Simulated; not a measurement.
Program: an electronic-structure code.

Input:

```yaml
crystal:
  periodic: [false, false, false]
  atoms:
    - { symbol: W, position_ang: [0.278167, 0.257268, 0.326389] }
    - { symbol: Cl, position_ang: [-0.345878, -0.539756, 2.346499] }
    - { symbol: F, position_ang: [2.157308, 0.402987, 0.387219] }
    - { symbol: F, position_ang: [0.278658, 1.712609, -0.773129] }
    - { symbol: H, position_ang: [-1.441287, -0.268891, -0.610042] }
    - { symbol: H, position_ang: [-0.589536, -1.116857, -0.690946] }
    - { symbol: H, position_ang: [-11.187026, 4.836046, -12.597241] }
basis:
  gaussian: { orbitals: def2-SVP }
hamiltonian:
  xc: pbe
  dispersion: d4
md:
  timestep: 0.5
  n_steps: 25
  ensemble: nvt_langevin
  temperature: 700.0
  initial_velocities: maxwell_boltzmann
  seed: 256667
  friction: 0.02
  temperature_schedule: [{ n_steps: 500, end_temperature: 100.0 }]
```

Run as:

```bash
$ dft run input.yaml --threads 1 --pin off --max-ram 2048MiB --backend cpu --events-out ev --progress --plain --runs-dir out
```

Question: What does the program answer?

Answer: The program refused the input.

```
Error: invalid value for `md.temperature_schedule`: takes 500 steps (the sum of its n_steps), more than the run's md.n_steps: 25 — raise that, or shorten the schedule
```

The PBE-D4/def2-SVP dynamics run behind this (7 atoms in its input) lasted 0.03 s of wall time on one thread of Arm Neoverse V1. The host was shared, and the program was a development build.
